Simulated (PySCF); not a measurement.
Finite-field polarisability of S⁻ (sulfur, charge -1)

[Ne] 3s2 3p5, 2P determinant. Computed with PySCF 2.14 in def2-QZVPPD (10s7p5d2f1g, 79 functions), with no relativity, point nucleus. Frozen: [Ne]. Energy changes in a uniform field (μhartree):

```
axis  F (au)        HF       MP2      CCSD   CCSD(T)
   x  0.0024  -102.708  -111.942  -109.961  -112.910
   x  0.0048  -410.988  -448.008  -440.108  -451.940
   y   0.002   -98.350  -108.965  -105.776  -109.789
   y   0.004  -393.783  -436.337  -423.592  -439.698
```

By symmetry the remaining axis equals y.

(1) Derive α along x at CCSD(T) from the two fields.

(2) And the mean polarisability at each level?

The polarisability of an anion needs two sets of diffuse s and p functions; this basis lacks them, so these values show the method and not the converged property.

Results:

(1) With ΔE = −αF²/2 − γF⁴/24, α = −(16 ΔE(F) − ΔE(2F))/(6F²) = 39.20 bohr³.

(2) The components xx, yy, zz at CCSD(T) are 39.20, 54.87, 54.87, the third axis being equal by symmetry to one of the two computed. Means: HF 44.66, MP2 49.26, CCSD 47.97, CCSD(T) 49.65 bohr³.
